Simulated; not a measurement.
The numbers below are computed, except where a source is named.
Li2+, 1 electrons, occupied as 1s1.

Level of theory: scalar-relativistic Kohn-Sham, LDA (Slater exchange, Perdew-Wang correlation), spin-polarised, spherical densities, point nucleus; open shells are filled with parallel spins first (a radial shooting solver on a logarithmic mesh with Libxc functionals).

Energy parts (eV):
| part | energy |
|---|---|
| total | -119.802 |
| kinetic | 119.232 |
| electron-nucleus | -241.663 |
| Hartree | 25.077 |
| exchange-correlation | -22.448 |

Orbitals (lengths in bohr, moments of r in powers of bohr; r(max) is where P^2 peaks):
| orbital | occ. | eigenvalue (eV) | r(max) |
|---|---|---|---|
| 1s up | 1 | -102.0082 | 0.3357 |
| 2s up | 0 | -18.5545 | 1.910 |
| 2p up | 0 | -17.2849 | 1.514 |

The highest occupied level is 1s up at -102.01 eV. Summed over all electrons, <r^2> = 0.3482 bohr^2, which gives a Langevin (diamagnetic) susceptibility term of -0.276 x 10^-6 cm^3/mol. Spin moment in Bohr magnetons: 1.

Run time: the run behind this took 0.05 s on one thread (processor not recorded).
